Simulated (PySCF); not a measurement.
Two species compared at the same levels of theory.

First species: C₄H₆F₄Si.
SMILES: `C[SiH2]/C(F)=C/C(F)(F)F`

Second species: C₂H₅F₂NSi.
SMILES: `[H]/N=C\[SiH2]C(F)F`

Levels: CAM-B3LYP/def2-SVPD for dipole moment, HOMO energy, LUMO energy, HOMO–LUMO gap, static isotropic polarisability and electronic spatial extent ⟨r²⟩ about the centre of nuclear charge; TDDFT CAM-B3LYP/def2-SVPD for lowest singlet excitation; TDA CAM-B3LYP/def2-SVPD for lowest triplet excitation (Tamm–Dancoff); GFN2-xTB for rotational constant A and rotational constant C. Geometries: GFN2-xTB. Each structure is a single optimised conformer of the isolated species, non-relativistic unless stated. Electronic properties by PySCF.

The conformers computed, where there is a choice (atom-mapped SMILES and torsion angles):
- `[CH3:1][SiH2:2]/[C:3]([F:4])=[CH:5]/[C:6]([F:7])([F:8])[F:9]`: C1–Si2–C3–F4 64°, C3–C5–C6–F7 60°
- `[H]/[N:1]=[CH:2]\[SiH2:3][CH:4]([F:5])[F:6]`: N1–C2–Si3–C4 -135°, C2–Si3–C4–F5 69°

Values for the first species:

- Dipole moment: 4.12 D
- HOMO energy: -9.77 eV
- LUMO energy: -0.05 eV
- HOMO–LUMO gap: 9.72 eV
- Lowest singlet excitation: 6.93 eV
- Lowest triplet excitation (Tamm–Dancoff): 4.13 eV
- Static isotropic polarisability: 79.0 au
- Electronic spatial extent ⟨r²⟩ about the centre of nuclear charge: 1814 bohr²
- Rotational constant A: 2.901 GHz
- Rotational constant C: 0.620 GHz

Question: Estimate the same properties for the second species, and the change in each.

Answer: 
```
                                                         property       first     second  second less first
                                                    dipole moment      4.12 D     1.76 D            -2.36 D
                                                      HOMO energy    -9.77 eV   -8.87 eV           +0.90 eV
                                                      LUMO energy    -0.05 eV   -0.17 eV           -0.12 eV
                                                    HOMO–LUMO gap     9.72 eV    8.70 eV           -1.02 eV
                                        lowest singlet excitation     6.93 eV    4.23 eV           -2.70 eV
                         lowest triplet excitation (Tamm–Dancoff)     4.13 eV    3.39 eV           -0.74 eV
                                  static isotropic polarisability     79.0 au    60.6 au           -18.4 au
electronic spatial extent ⟨r²⟩ about the centre of nuclear charge  1814 bohr²  880 bohr²         -934 bohr²
                                            rotational constant A   2.901 GHz  6.013 GHz         +3.112 GHz
                                            rotational constant C   0.620 GHz  1.262 GHz         +0.642 GHz
```

On the first: The principal polarisabilities are 67.7, 70.8 and 98.5 au; their mean is the isotropic value. In wavenumbers S1 is 55900 cm⁻¹ (1 eV = 8065.54 cm⁻¹).

On the second: The vertical singlet–triplet gap S1 − T1 is 0.84 eV (TDDFT singlet less Tamm–Dancoff triplet; S1: HOMO→LUMO, weight 0.95; T1: HOMO→LUMO, weight 0.94). S1 lies 4.47 eV below the HOMO–LUMO gap; its leading configuration is HOMO→LUMO, weight 0.95.

Of two timed runs behind this (TDDFT CAM-B3LYP/def2-SVPD; inputs of 11 to 15 atoms), the shorter took 26 s of wall time and the longer 1.7 min, on one thread of Arm Neoverse V1. The hosts were shared with other jobs, which can slow a run.
